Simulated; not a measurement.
The numbers below are computed, except where a source is named.
All-electron atom: Kr+ in [Ar] 3d10 4s2 4p5.

Level of theory: Dirac Kohn-Sham, PBEsol, spin-unpolarised, spherical densities, finite nucleus; open shells are shared between the two j in proportion to 2j + 1; Fermi nuclear charge, rms radius 4.1884 fm (a radial shooting solver on a logarithmic mesh with Libxc functionals).

Energy parts (Ry):
total: -5576.28785
kinetic: 5725.89133
electron-nucleus: -13448.24579
Hartree: 2334.90210
exchange-correlation: -188.83549

Orbitals (lengths in bohr, moments of r in powers of bohr):
| orbital | occ. | eigenvalue (Ry) | <1/r> | small-component weight |
|---|---|---|---|---|
| 1s1/2 | 2 | -1040.360 | 36.75 | 1.71e-02 |
| 2s1/2 | 2 | -137.7487 | 8.223 | 3.39e-03 |
| 2p1/2 | 2 | -124.5982 | 8.194 | 3.39e-03 |
| 2p3/2 | 4 | -120.6462 | 7.909 | 3.30e-03 |
| 3s1/2 | 2 | -20.23408 | 2.712 | 8.29e-04 |
| 3p1/2 | 2 | -15.59170 | 2.598 | 7.78e-04 |
| 3p3/2 | 4 | -15.00976 | 2.530 | 7.55e-04 |
| 3d3/2 | 4 | -6.91121 | 2.283 | 6.37e-04 |
| 3d5/2 | 6 | -6.81538 | 2.265 | 6.30e-04 |
| 4s1/2 | 2 | -2.49670 | 0.8695 | 1.37e-04 |
| 4p1/2 | 1.66667 | -1.47233 | 0.7341 | 1.01e-04 |
| 4p3/2 | 3.33333 | -1.41920 | 0.7173 | 9.72e-05 |

The highest occupied level is 4p3/2 at -19.309 eV. For comparison, the ionisation energy in NIST's Atomic Spectra Database is 24.360 eV (measured). In exact Kohn-Sham theory the highest level is minus the ionisation energy, but local and semilocal functionals leave it too shallow, through self-interaction and a potential that decays too fast; potentials with the right tail come closer. The electron density at the nucleus is 4.933e+04 e/bohr^3. The density falls to 0.001 e/bohr^3 at r = 3.72 bohr.

Beside tabulated values, note that spin-unpolarised runs miss the spin-polarisation part of the exchange energy of open shells.

The calculation behind this took 0.08 s of wall time on one thread (processor not recorded).
